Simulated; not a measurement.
Basis-set extrapolation for C$_{4}$H$_{9}$Al, SMILES `CC/C=[CH]/[AlH2]` (PBE0-D4/def2-TZVP geometry, frozen core). Multiplicity 1, RHF reference.

|  | def2-TZVPP | def2-QZVPP |
| --- | --- | --- |
| HF | -398.666583 | -398.680977 |
| MP2 correlation | -0.755329 | -0.803281 |
| CCSD(T) correlation | -0.844111 | not run |

Energies in hartree. Use E(X) = E(∞) + A·exp(−7.88·√X) for Hartree–Fock and E(X) = E(∞) + B·X^(−2.97) for correlation, with X = 3 and 4, and add CCSD(T) minus MP2 of the smaller set to the MP2 limit.

What is the CCSD(T) energy at the basis-set limit?

HF limit: -398.680977 + (-0.014394) × 0.13774 = -398.68296. MP2 limit: -0.803281 + (-0.047952) × 0.74074 = -0.83880. Higher-order term: -0.844111 − (-0.755329) = -0.08878. Total: -399.61054 hartree, 62.7 kcal/mol below CCSD(T)/def2-TZVPP.

Wall-clock times of runs on this molecule (14 atoms): PBE0-D4/def2-TZVPP single point, 3.4 s; CCSD(T)/def2-TZVPP single point, 3.8 min. They ran on 4 threads of Arm Neoverse V1. The hosts were shared, so the times are rough. The program was a development build.
